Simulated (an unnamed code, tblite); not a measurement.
Forces on WS2(NMe2)2 (C₄H₁₂N₂S₂W) at its PBE-D4/def2-SVP geometry. Charge 0, multiplicity 1.

In the def2 sets W takes a core potential; there is no spin–orbit coupling. The xTB rows come from tblite.

GFN2-xTB (tblite), largest force 0.99 eV/Å:

```xyz
21
positions Å, forces eV/Å
W    -1.033   -0.083    0.850    0.761    0.057   -0.635
S    -3.082    0.319    0.271   -0.544    0.079    0.041
S    -0.836   -0.628    2.937   -0.141   -0.133    0.524
N     0.049    1.513    0.514   -0.029   -0.261   -0.065
C     1.121    2.030    1.353    0.193    0.377   -0.082
C    -0.122    2.265   -0.724    0.129    0.399   -0.090
H     2.104    1.979    0.827   -0.411    0.013    0.188
H     1.194    1.452    2.292   -0.090    0.137   -0.320
H     0.934    3.099    1.609    0.090   -0.429   -0.094
H    -0.954    1.854   -1.327    0.237    0.028    0.252
H    -0.356    3.333   -0.505    0.145   -0.398   -0.091
H     0.807    2.238   -1.342   -0.339    0.023    0.281
N    -0.347   -1.541   -0.263    0.044    0.263    0.062
C     0.875   -2.245    0.109    0.138   -0.375   -0.152
C    -0.886   -1.971   -1.546    0.147   -0.346   -0.199
H     0.690   -3.343    0.170    0.094    0.417   -0.069
H     1.243   -1.907    1.096   -0.186   -0.016   -0.291
H     1.681   -2.076   -0.643   -0.348   -0.074    0.261
H    -1.830   -1.443   -1.770    0.304   -0.130    0.147
H    -0.163   -1.775   -2.373   -0.271   -0.072    0.356
H    -1.089   -3.068   -1.533    0.076    0.441   -0.024
```

PBE-D4/def2-TZVP (unnamed code), largest force 0.34 eV/Å:

```
W -0.093 -0.007 0.078
S 0.211 -0.044 0.047
S -0.010 0.060 -0.213
N -0.071 -0.117 0.033
C 0.241 0.127 0.187
C -0.033 0.185 -0.285
H -0.267 0.006 0.116
H -0.034 0.161 -0.275
H 0.031 -0.277 -0.081
H 0.236 0.110 0.184
H 0.066 -0.283 -0.034
H -0.231 -0.004 0.182
N -0.055 0.107 0.072
C 0.282 -0.172 0.078
C -0.120 -0.109 -0.289
H 0.027 0.289 -0.025
H -0.117 -0.090 -0.283
H -0.229 -0.033 0.181
H 0.274 -0.148 0.079
H -0.171 -0.044 0.232
H 0.063 0.283 0.017
```

PBE0-D4/def2-TZVP (unnamed code), largest force 0.90 eV/Å:

```
W -0.181 -0.011 0.141
S 0.850 -0.172 0.218
S -0.062 0.233 -0.862
N -0.134 -0.274 0.028
C 0.199 0.133 0.145
C -0.016 0.168 -0.220
H -0.510 0.005 0.228
H -0.054 0.293 -0.492
H 0.060 -0.536 -0.145
H 0.423 0.200 0.320
H 0.116 -0.543 -0.072
H -0.446 -0.012 0.339
N -0.074 0.259 0.148
C 0.223 -0.156 0.047
C -0.088 -0.118 -0.238
H 0.056 0.555 -0.037
H -0.201 -0.164 -0.506
H -0.430 -0.059 0.354
H 0.491 -0.269 0.134
H -0.333 -0.078 0.442
H 0.110 0.546 0.030
```

Wall-clock times with 21 atoms in the input: PBE-D4/def2-TZVP single point in the unnamed code, 7 s on one NVIDIA H100 GPU, with 2 threads; PBE0-D4/def2-TZVP single point in the unnamed code, 12 s on one NVIDIA H100 GPU, with 2 threads. They ran on 2 threads of AMD EPYC 7R13, plus one NVIDIA H100 GPU. Each time covers all that its run computed. The hosts and some GPUs were shared with other jobs. The unnamed code was a development build.
